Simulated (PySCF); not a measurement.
Geometry:
```json
{"atom": "In1", "x (Å)": "1.614", "y (Å)": "0.199", "z (Å)": "0.477"}
{"atom": "Cl2", "x (Å)": "2.310", "y (Å)": "2.278", "z (Å)": "1.234"}
{"atom": "Cl3", "x (Å)": "2.919", "y (Å)": "-1.696", "z (Å)": "0.185"}
{"atom": "N4", "x (Å)": "-0.327", "y (Å)": "-0.419", "z (Å)": "1.344"}
{"atom": "C5", "x (Å)": "-0.645", "y (Å)": "-0.669", "z (Å)": "2.495"}
{"atom": "S6", "x (Å)": "-1.053", "y (Å)": "-0.987", "z (Å)": "3.966"}
{"atom": "In7", "x (Å)": "-1.520", "y (Å)": "-0.468", "z (Å)": "-0.521"}
{"atom": "Cl8", "x (Å)": "-3.210", "y (Å)": "1.118", "z (Å)": "-0.491"}
{"atom": "Cl9", "x (Å)": "-1.656", "y (Å)": "-2.658", "z (Å)": "-1.278"}
{"atom": "N10", "x (Å)": "0.330", "y (Å)": "0.446", "z (Å)": "-1.300"}
{"atom": "C11", "x (Å)": "0.542", "y (Å)": "1.019", "z (Å)": "-2.357"}
{"atom": "S12", "x (Å)": "0.812", "y (Å)": "1.754", "z (Å)": "-3.704"}
```

PySCF calculation with PBE0-D3(BJ)/def2-SVP structure and shieldings: GIAO B3LYP/pcSseg-1 (def2-TZVP on In); averaged over atoms made equivalent by symmetry, fast rotation or ring inversion, single conformer, no solvent, scalar relativity only through the core potential.

Referencing at the same level of theory: $^{13}$C (σ = 179.24 ppm) against TMS; $^{35}$Cl (σ = 930.46 ppm) vs HCl; NH3 for $^{15}$N (σ = 263.54 ppm); $^{33}$S (σ = 485.41 ppm) against CS2.

| atoms | nucleus | count | δ (ppm) |
| --- | --- | --- | --- |
| N4/N10 | $^{15}$N | 2 | ? |
| S6/S12 | $^{33}$S | 2 | ? |
| Cl2/Cl3/Cl8/Cl9 | $^{35}$Cl | 4 | 6 |
| C5/C11 | $^{13}$C | 2 | 174.4 |

Problem. Complete the table.

Solution. 
- N4/N10: 149.9 ppm, nitrogen bonded to C, 2 In
- S6/S12: -160 ppm, sulfur bonded to C

In is described by an effective core potential, so it has no shielding of its own here; spin–orbit effects on the atoms bonded to it, which can be large, are absent, and the values of these neighbours are rough. Shifts are as computed, not scaled to solution data. Of 1309 compounds with measured shifts, 239 miss one by over three times the rms of a fit or turn the order of signals round; such compounds aren't used in these exercises. Experimental scales use liquid or dissolved standards, which lie at an offset from isolated NH3 (liquid NH3: subtract about 20 ppm).

Cost: the B3LYP/pcSseg-1 In:def2-TZVP NMR shielding run behind this (12 atoms in its input) took 2.3 min on one thread of Arm Neoverse V1, with a peak memory of 1.8 GiB. The host was shared with other jobs.
